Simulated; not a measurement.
**Molecular dynamics of H$_{20}$SO$_{12}$**

Input:

```yaml
accuracy: low
crystal:
  lattice:
    - [7.204832, 0.0, 0.0]
    - [0.0, 7.204832, 0.0]
    - [0.0, 0.0, 7.204832]
  atoms:
    - { symbol: O, position: [0.48262251, 0.52566493, 0.47060744] }
    - { symbol: H, position: [0.34743689, 0.54267147, 0.44859632] }
    - { symbol: H, position: [0.54276731, 0.55455196, 0.34716255] }
    - { symbol: O, position: [0.84753762, 0.43169358, 0.92645224] }
    - { symbol: H, position: [0.89562063, 0.52712129, 0.84236035] }
    - { symbol: H, position: [0.76460902, 0.35698754, 0.84393705] }
    - { symbol: O, position: [0.13469746, 0.55430925, 0.32528009] }
    - { symbol: H, position: [0.01439642, 0.57944033, 0.38497857] }
    - { symbol: H, position: [0.1164854, 0.42915572, 0.2660715] }
    - { symbol: O, position: [0.43232393, 0.07766599, 1.03567312] }
    - { symbol: H, position: [0.47194592, 0.11483985, 0.91115991] }
    - { symbol: H, position: [0.31350544, 0.14052445, 1.06083455] }
    - { symbol: O, position: [0.04535867, 0.97475399, 0.46072221] }
    - { symbol: H, position: [0.09567259, 0.8572921, 0.50521594] }
    - { symbol: H, position: [0.12625702, 1.00501917, 0.35598595] }
    - { symbol: O, position: [0.73938866, 0.1201522, 0.27431958] }
    - { symbol: H, position: [0.62877954, 0.11263745, 0.19232927] }
    - { symbol: H, position: [0.77675328, -0.00825858, 0.3000798] }
    - { symbol: O, position: [0.07625636, 0.23605206, 1.13792135] }
    - { symbol: H, position: [-0.04260336, 0.18445577, 1.18885171] }
    - { symbol: H, position: [0.0209099, 0.30639255, 1.03227551] }
    - { symbol: O, position: [0.17639672, 0.72395174, 0.95871448] }
    - { symbol: H, position: [0.26805251, 0.82341551, 0.96346027] }
    - { symbol: H, position: [0.16279815, 0.68404308, 1.08825973] }
    - { symbol: O, position: [0.6271347, 0.2403445, 0.68366012] }
    - { symbol: H, position: [0.71216852, 0.17748267, 0.59647518] }
    - { symbol: H, position: [0.56299266, 0.33454349, 0.60658832] }
    - { symbol: O, position: [0.66417413, 0.65197062, 0.17764454] }
    - { symbol: H, position: [0.59809089, 0.732073, 0.09021776] }
    - { symbol: H, position: [0.73077059, 0.56307651, 0.09409528] }
    - { symbol: S, position: [0.67524396, 0.76544747, 0.60514365] }
    - { symbol: O, position: [0.83953675, 0.64230025, 0.6014384] }
    - { symbol: O, position: [0.59134232, 0.7862623, 0.78938578] }
basis:
  ecutwfc: 420.0
kpoints:
  mp_grid: { grid: [1, 1, 1] }
hamiltonian:
  xc: pbe
  dispersion: d3bj
scf:
  occupations: { method: fermi_dirac, width: 0.05 }
  lower_state_search: "off"
md:
  timestep: 0.5
  n_steps: 300
  ensemble: nvt_langevin
  temperature: 700.0
  initial_velocities: maxwell_boltzmann
  seed: 411069
  friction: 0.02
```

Run as:

```bash
$ dft run input.yaml --threads 1 --pin off --max-ram 3072MiB --backend cpu --events-out ev --progress --plain --runs-dir out
```

It starts from a partly relaxed structure (largest force component 0.62 eV/Å).

Output, in part (step lines):

```
md step     0: t =     0.00 fs  T =   678.8 K  F+E_penalty+E_count = -8032.67138194 eV  E_kin = 2.895424 eV  (10 SCF iters)
md step     1: t =     0.50 fs  T =   659.9 K  F+E_penalty+E_count = -8032.60575766 eV  E_kin = 2.814779 eV  (9 SCF iters)
md step     2: t =     1.00 fs  T =   617.1 K  F+E_penalty+E_count = -8032.42309572 eV  E_kin = 2.632401 eV  (9 SCF iters)
md step     3: t =     1.50 fs  T =   585.1 K  F+E_penalty+E_count = -8032.18061159 eV  E_kin = 2.495766 eV  (9 SCF iters)
md step     4: t =     2.00 fs  T =   511.9 K  F+E_penalty+E_count = -8031.97175502 eV  E_kin = 2.183464 eV  (9 SCF iters)
md step     5: t =     2.50 fs  T =   485.0 K  F+E_penalty+E_count = -8031.87848819 eV  E_kin = 2.068848 eV  (7 SCF iters)
md step     6: t =     3.00 fs  T =   510.9 K  F+E_penalty+E_count = -8031.90955247 eV  E_kin = 2.179145 eV  (7 SCF iters)
md step     7: t =     3.50 fs  T =   547.7 K  F+E_penalty+E_count = -8031.99193647 eV  E_kin = 2.336386 eV  (7 SCF iters)
[... lines left out ...]
```

The steps, from the saved trajectory:

```
time (fs)  T (K)  potential energy less start (eV)
      0.0    679                             0.000
      5.0    491                             0.822
     10.0    516                             0.757
     15.0    508                             1.238
     20.0    567                             1.080
     25.0    600                             1.315
     30.0    683                             1.192
     35.0    551                             1.323
     40.0    540                             1.685
     45.0    539                             1.822
     50.0    503                             2.266
     55.0    490                             2.348
     60.0    495                             2.413
     65.0    536                             2.566
     70.0    586                             2.353
     75.0    602                             2.404
     80.0    717                             2.096
     85.0    673                             2.319
     90.0    634                             2.477
     95.0    529                             2.835
    100.0    552                             2.852
    105.0    612                             2.559
    110.0    587                             2.743
    115.0    689                             2.050
    120.0    617                             2.302
    125.0    690                             2.009
    130.0    651                             2.114
    135.0    647                             1.987
    140.0    612                             1.994
    145.0    537                             2.329
    150.0    562                             2.191
```

The run went to its last step. The mean temperature of the second half is 12 % below the set value. A run of 0.15 ps of so small a system gives no equilibrium averages. Limits of this set-up: coarse k mesh, low accuracy level.

Mean squared displacements from the first frame to the last, about the centre of mass: O 0.49 Å², H 1.23 Å², S 0.25 Å².

Last frame:

```xyz
33
Lattice="7.2048 0.0000 0.0000 0.0000 7.2048 0.0000 0.0000 0.0000 7.2048" Properties=species:S:1:pos:R:3
O 3.465 3.423 3.271
H 2.537 3.294 3.540
H 3.605 3.728 2.325
O 6.503 3.533 6.884
H 6.874 4.227 7.452
H 6.343 4.053 6.106
O 0.606 3.632 2.898
H -0.257 3.385 3.237
H 0.894 2.862 2.366
O 3.695 0.522 7.632
H 4.011 0.483 6.626
H 2.979 1.179 7.673
O 1.287 6.550 3.854
H 0.564 6.754 3.114
H 1.193 5.639 3.885
O 5.978 -0.078 1.984
H 5.246 0.555 2.124
H 5.512 -0.663 1.367
O 1.199 1.586 7.892
H 0.707 0.840 7.721
H 0.861 2.202 7.240
O 1.289 5.622 7.253
H 0.901 5.806 6.424
H 2.073 6.222 7.415
O 4.696 1.638 5.083
H 5.426 2.051 5.610
H 4.040 2.313 4.687
O 4.302 4.384 0.989
H 3.841 4.713 0.227
H 4.724 3.633 0.516
S 4.510 5.678 4.445
O 5.808 5.025 4.684
O 3.563 5.662 5.533
```

Run time: 20 min on 1 thread of Arm Neoverse N1, on a shared host, peak memory 0.44 GiB.
